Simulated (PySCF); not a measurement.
Molfile (atoms numbered from 1):
```
C6H5F5O
     RDKit          3D

 17 16  0  0  0  0  0  0  0  0999 V2000
   -1.8573   -0.8883    1.2065 C   0  0  0  0  0  0  0  0  0  0  0  0
   -1.3745   -0.2372    0.1587 C   0  0  0  0  0  0  0  0  0  0  0  0
   -0.0697    0.0808   -0.1029 O   0  0  0  0  0  0  0  0  0  0  0  0
    0.8452    0.1097    0.8791 C   0  0  0  0  0  0  0  0  0  0  0  0
    2.1451    0.2292    0.6122 C   0  0  0  0  0  0  0  0  0  0  0  0
    2.6532    0.2871   -0.7932 C   0  0  0  0  0  0  0  0  0  0  0  0
    3.9910    0.3460   -0.8337 F   0  0  0  0  0  0  0  0  0  0  0  0
    2.2034    1.3593   -1.4699 F   0  0  0  0  0  0  0  0  0  0  0  0
    2.2960   -0.7855   -1.5226 F   0  0  0  0  0  0  0  0  0  0  0  0
   -2.2578    0.2562   -0.9688 C   0  0  0  0  0  0  0  0  0  0  0  0
   -3.2580   -0.6144   -1.2226 F   0  0  0  0  0  0  0  0  0  0  0  0
   -2.8558    1.4250   -0.6249 F   0  0  0  0  0  0  0  0  0  0  0  0
   -1.2417   -1.2687    2.0013 H   0  0  0  0  0  0  0  0  0  0  0  0
   -2.9130   -1.0737    1.2737 H   0  0  0  0  0  0  0  0  0  0  0  0
    0.4884    0.0684    1.9007 H   0  0  0  0  0  0  0  0  0  0  0  0
    2.8834    0.2955    1.3894 H   0  0  0  0  0  0  0  0  0  0  0  0
   -1.6849    0.4227   -1.8929 H   0  0  0  0  0  0  0  0  0  0  0  0
  1  2  2  0
  2  3  1  0
  3  4  1  0
  4  5  2  0
  5  6  1  0
  6  7  1  0
  6  8  1  0
  6  9  1  0
  2 10  1  0
 10 11  1  0
 10 12  1  0
  1 13  1  0
  1 14  1  0
  4 15  1  0
  5 16  1  0
 10 17  1  0
M  END
```

Computed data (PySCF): GFN2-xTB geometry, NMR shieldings at PBE0/pcSseg-1/GIAO. No relativistic terms, single conformer, rapidly exchanging positions averaged, no solvent.

References, each an isolated molecule treated in the same way: $^{13}$C (186.93 ppm) and $^{1}$H (31.72 ppm) against TMS; $^{17}$O (336.08 ppm) against H2O; CFCl3 for $^{19}$F (170.95 ppm).

```json
{"atoms": "H13", "nucleus": "$^{1}$H", "count": "1", "δ (ppm)": "4.93"}
{"atoms": "C4", "nucleus": "$^{13}$C", "count": "1", "δ (ppm)": "153.4"}
{"atoms": "C1", "nucleus": "$^{13}$C", "count": "1", "δ (ppm)": "96.1"}
{"atoms": "C6", "nucleus": "$^{13}$C", "count": "1", "δ (ppm)": "132.0"}
{"atoms": "H16", "nucleus": "$^{1}$H", "count": "1", "δ (ppm)": "5.40"}
{"atoms": "C10", "nucleus": "$^{13}$C", "count": "1", "δ (ppm)": "118.2"}
{"atoms": "O3", "nucleus": "$^{17}$O", "count": "1", "δ (ppm)": "197.9"}
{"atoms": "C2", "nucleus": "$^{13}$C", "count": "1", "δ (ppm)": "?"}
{"atoms": "H17", "nucleus": "$^{1}$H", "count": "1", "δ (ppm)": "?"}
{"atoms": "C5", "nucleus": "$^{13}$C", "count": "1", "δ (ppm)": "?"}
{"atoms": "H15", "nucleus": "$^{1}$H", "count": "1", "δ (ppm)": "6.98"}
{"atoms": "F11/F12", "nucleus": "$^{19}$F", "count": "2", "δ (ppm)": "-130.2"}
{"atoms": "F7/F8/F9", "nucleus": "$^{19}$F", "count": "3", "δ (ppm)": "-72.5"}
{"atoms": "H14", "nucleus": "$^{1}$H", "count": "1", "δ (ppm)": "?"}
```

Estimate the values marked ?.

Answers


- C2: 165.6 ppm, alkene carbon bearing oxygen; an sp2 carbon further deshielded by the attached heteroatom
- C5: 110.6 ppm, β carbon of an enol-ether or enamine type C=C; the O or N lone pair pushes π density onto this β carbon and shields it
- H17: 6.46 ppm, hydrogen on an allylic sp3 CH bonded to 2 F; its carbon carries F, an electronegative neighbour
- H14: 5.49 ppm, hydrogen on a β carbon of an enol-ether or enamine type C=C; olefinic region

Shifts are as computed. Against solution values, carbons near 30 ppm lie about +3 ppm off and those near 130 ppm about +5 ppm. Of 1211 compounds with measured shifts, 218 miss one by over three times the rms of a fit or turn the order of signals round; such compounds aren't used in these exercises. Unscaled 19F shifts against computed CFCl3 carry errors that often reach 10 to 50 ppm. Experimental scales use liquid or dissolved standards, which lie at an offset from isolated H2O (liquid H2O: subtract about 36 ppm).

Timing: the PBE0/pcSseg-1 NMR shielding run behind this (17 atoms in its input) took 1.8 min on one thread (processor not recorded).
